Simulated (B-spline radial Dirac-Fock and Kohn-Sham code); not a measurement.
## Electron momentum distribution of Db⁹⁴⁺: Compton profiles

System: Db⁹⁴⁺ in the configuration 1s2 2s2 2p6 3s1 (predicted ground configuration).

Level of theory: the impulse approximation on configuration-average Dirac-Fock orbitals; a radial atomic solver. pz is in atomic units of momentum; subshell profiles are per electron, for a selection of subshells; open shells are spread over both j values by their weights.

```
  pz   J total   J 2s1/2   J 2p1/2   J 2p3/2   J 3s1/2
   0    0.1682    0.0212   0.00999    0.0128    0.0429
0.94    0.1678    0.0212   0.00999    0.0128    0.0425
 1.4    0.1672    0.0212   0.00999    0.0128    0.0421
   2    0.1663    0.0211   0.00999    0.0128    0.0413
 2.9    0.1643    0.0209   0.00999    0.0128    0.0396
 4.2    0.1602    0.0205   0.00999    0.0128    0.0364
 6.1    0.1526    0.0198   0.00998    0.0127    0.0304
 8.8    0.1400    0.0183   0.00995    0.0127    0.0212
  13    0.1214    0.0154   0.00983    0.0124   0.00998
  19    0.1013    0.0109   0.00939    0.0114   0.00421
  27   0.07872   0.00579   0.00827   0.00912   0.00376
  39   0.04789   0.00179   0.00593   0.00537   0.00188
  57   0.02202  0.000537   0.00298   0.00192  0.000266
  83  0.009278  0.000483   0.00102  0.000415  0.000123
 120  0.003778  0.000304  0.000264  6.22e-05  8.79e-05
```

J(0) = 0.1682. The 2p3/2 subshell gives the largest part, 30 %.

Mean momentum ⟨p⟩ by subshell (a.u.): 1s1/2 148, 2s1/2 53.2, 2p1/2 67.8, 2p3/2 49.2, 3s1/2 27.9.

Values without a named source are computed, but for edge energies of neutral atoms, which are taken from tables.
